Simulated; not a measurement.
Calculated with an electronic-structure code (gas phase, PBE0-D4/def2-TZVP geometries, no zero-point term in ΔE). CCSD(T)/CBS adds triple-zeta CCSD(T) − MP2 to the extrapolated MP2 energy (def2 sets, frozen cores). This one scheme is used for every species. DFT in def2-TZVPP. B3LYP here is the variant with VWN-RPA as its local correlation; programs differ in this. One conformer a species, not always the lowest.

`CB/C=C/[SiH3]` + H₂O → `CBO` + `C=C[SiH3]`  (formal hydrolysis of a B–C bond)

`CB/C=C/[SiH3]`:

Z-matrix (Å, degrees):
```
C
B 1 1.557
H 1 1.092 2 116.4
H 1 1.099 2 107.9 3 121.3
H 1 1.096 2 110.6 3 -125.0
C 2 1.553 1 124.3 3 -3.4
H 2 1.203 1 117.9 3 176.9
C 6 1.344 2 123.4 1 16.2
H 6 1.091 2 119.1 1 -167.8
Si 8 1.865 6 124.3 2 175.9
H 8 1.091 6 117.8 2 -3.2
H 10 1.488 8 110.4 6 -118.4
H 10 1.488 8 110.2 6 122.8
H 10 1.486 8 109.3 6 2.2
```

H₂O:

```xyz
3

O     0.359    0.085    0.124
H    -0.099   -0.755    0.194
H    -0.260    0.670   -0.317
```

`CBO`:

Z-matrix (Å, degrees):
```
C
B 1 1.559
H 1 1.096 2 110.2
H 1 1.092 2 113.4 3 122.1
H 1 1.096 2 110.2 3 -115.8
O 2 1.357 1 119.4 3 -122.1
H 2 1.207 1 121.8 3 57.8
H 6 0.960 2 113.1 1 180.0
```

`C=C[SiH3]`:

```xyz
9

C     0.791    0.903   -0.971
C    -0.233    0.104   -0.684
Si   -0.467   -0.688    0.981
H     1.555    1.138   -0.236
H     0.914    1.358   -1.950
H    -0.965   -0.092   -1.466
H    -1.761   -0.272    1.588
H     0.650   -0.279    1.873
H    -0.485   -2.172    0.864
```

CCSD(T)/CBS gives -122.9 kJ/mol.

Task: Another level gave -128.9 kJ/mol. Which?
A. PBE0-D4/def2-TZVPP
B. B3LYP/def2-TZVPP
C. HF/def2-TZVPP
D. SCS-MP2/def2-TZVPP

Result: D. SCS-MP2/def2-TZVPP -128.9, B3LYP -135.2, HF/def2-TZVPP -139.2, PBE0-D4 -123.7 kJ/mol.

Largest T1 diagnostic among the species: 0.012.

In def2-TZVPP, CCSD(T) changes the Hartree–Fock value by +11.7 kJ/mol (the triples alone add +1.8 kJ/mol) and MP2 changes it by +13.8 kJ/mol. The D4 term adds +7.1 kJ/mol with B3LYP and +4.2 kJ/mol with PBE0; it sums over pairs of atoms, weighted by their polarisabilities, and B3LYP, whose exchange is more repulsive, gets the larger term.

CCSD(T)/CBS has its own doubt, a few kJ/mol and more with outer-core shells, so smaller differences from it don't rank the levels.

Wall times of runs on species here (3 to 14 atoms): PBE0-D4/def2-TZVPP single point (4 runs), 0.2 to 6 s each on 2 to 4 threads; PBE0-D4/def2-TZVP relaxation (4 runs), 0.8 to 59 s each on 2 to 4 threads; CCSD(T)/def2-TZVPP single point (4 runs), 0.3 s to 4.6 min each on 2 to 4 threads; PBE0-D4/def2-TZVP vibrational analysis (3 runs), 0.8 to 65 s each on 2 threads. The processor was Arm Neoverse V1 (where recorded). Some hosts were shared with other jobs. The program was a development build.
